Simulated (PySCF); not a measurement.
Compound: C5H9OS (doublet state).
Structure used (GFN2-xTB), in Å, numbered top down from 1:
```
atom  x, y, z in Å
C1     1.9985   -1.4491    0.3994
S2     1.1816    0.1470    0.6842
C3    -0.3139    0.0021   -0.1643
C4    -0.6725   -1.2325   -0.9071
C5    -1.2211    1.1102   -0.1441
C6    -0.7930    2.3367    0.6306
O7    -2.3001    1.0589   -0.7334
H8     2.1616   -1.5976   -0.6633
H9     1.3966   -2.2526    0.8118
H10    2.9505   -1.3948    0.9179
H11   -0.7205   -2.1035   -0.2506
H12   -1.6543   -1.0729   -1.3502
H13    0.0412   -1.4502   -1.7042
H14   -1.5681    3.0941    0.5566
H15   -0.6328    2.0829    1.6767
H16    0.1387    2.7303    0.2285
```

The hyperfine couplings belong to this conformer and change with its torsions.

Identity: `CS[C](C)C(C)=O` [radical].

Computed with UKS B3LYP, pcH-1 on C H O S, non-relativistic, mean-field spin-orbit, GIAO (PySCF 2.14.0). The structure is a single GFN2-xTB conformer in the gas phase; no vibrational or solvent corrections. The geometry wasn't refined by DFT: couplings that depend on bond lengths, twists or pyramidal angles can differ widely from those at the functional's own minimum. No stability test was run, so a lower SCF solution isn't excluded.

(1) Predict the first-order ENDOR lines of H11/H12/H13 and H8/H9/H10 under fast tumbling at B = 332.0 mT (X band).

(2) Which pairs are centred on the nuclear Larmor frequency, and which on half the coupling?

(3) At what field would the lower line of H8/H9/H10 fall to zero frequency?

Answers

(1) For S = 1/2 in fast tumbling each set of equivalent nuclei gives two lines, ν± = |νn ± a/2| to first order, with νn = g_N μN B/h and μN/h = 7.62259 MHz/T.

| nuclei | isotope | g_N | νn (MHz) | a_iso (MHz) | lower line (MHz) | upper line (MHz) |
| --- | --- | --- | --- | --- | --- | --- |
| H11/H12/H13 | 1H | 5.5857 | 14.14 | 44.38 | 8.05 | 36.33 |
| H8/H9/H10 | 1H | 5.5857 | 14.14 | 11.80 | 8.24 | 20.04 |

(2) Centred on νn, since |a| < 2νn: H8/H9/H10. Centred on |a|/2 and split by 2νn: H11/H12/H13.

(3) Where νn = |a|/2, that is B = 5.90 MHz/(5.5857 × 7.62259 MHz/T) = 139 mT, as far as first order holds there.

Class means assume fast exchange of nuclei equivalent by connectivity; if that motion is slow, each nucleus keeps its own coupling. The three 1H nuclei of mean +44.4 MHz run from 1.6 to 65.9 MHz in the frozen geometry. The three 1H nuclei of mean +11.8 MHz run from -1.4 to 18.5 MHz in the frozen geometry.

Time and hardware: the PySCF run behind this (16 atoms in its input) took 69 s on one thread of Arm Neoverse V2, with a peak memory of 1 GiB. The host was shared, so the time is rough.
